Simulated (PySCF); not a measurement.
C$_{3}$H$_{9}$SSi, charge -1, singlet, at a GFN2-xTB geometry (a state made from the parent by changing its charge) (in this run its highest filled SCF level lies above zero, so its values depend strongly on the basis, on diffuse functions most of all); CCSD/STO-3G (PySCF).

This input is right and runs as meant.

Input for PySCF:
```python
from pyscf import gto, scf, cc

mol = gto.Mole()
mol.atom = '''
    C    -0.665279    1.391580   -1.267988
    Si   -0.035079   -0.042418   -0.153518
    C     1.438194   -0.769932   -1.151385
    C    -1.401889   -1.382224   -0.333242
    S     0.403258    0.487632    1.764800
    H    -0.888684    1.070315   -2.283944
    H    -1.569740    1.828113   -0.851207
    H     0.077789    2.183302   -1.325810
    H     1.825548   -1.660858   -0.662993
    H     1.165828   -1.040885   -2.170054
    H     2.252854   -0.051777   -1.205239
    H    -1.608149   -1.638924   -1.370955
    H    -2.331421   -1.040098    0.115354
    H    -1.111198   -2.293989    0.182995
'''
mol.basis = 'sto-3g'
mol.charge = -1
mol.spin = 0
mol.verbose = 3
mol.build()

mf = scf.RHF(mol)
mf.kernel()

mycc = cc.CCSD(mf)
mycc.kernel()
print('E(CCSD) = %.10f' % mycc.e_tot)
mf.analyze()
```

It converges to -796.42050 Eh.

Edit:
```diff
 mol.spin = 0
+mol.max_memory = 4
 mol.build()
```

Q: What happens when this is run?

A: max_memory was typed in GB, but PySCF reads MB. The program accepts it and gives the same energy as the correct input, -796.42050 Eh, so here the slip does no harm.

Edit:
```diff
 mf = scf.RHF(mol)
+mf.max_cycle = 3
 mf.kernel()
```

Q: What does the program do after this edit?

A: max_cycle is too small for the SCF. The run doesn't converge: `SCF not converged.`.

Edit:
```diff
 mf = scf.RHF(mol)
-mf.kernel()
+mf.kernel
+print('E =', mf.e_tot)
 print('E(CCSD) = %.10f' % mycc.e_tot)
-mf.analyze()
```

Q: Predict the outcome of the edited job.

A: mf.kernel was named but not called. The script prints E = 0, as no SCF has run by then; the correlated step runs the SCF itself and ends at -796.42050 Eh, so the printed SCF energy alone is wrong.
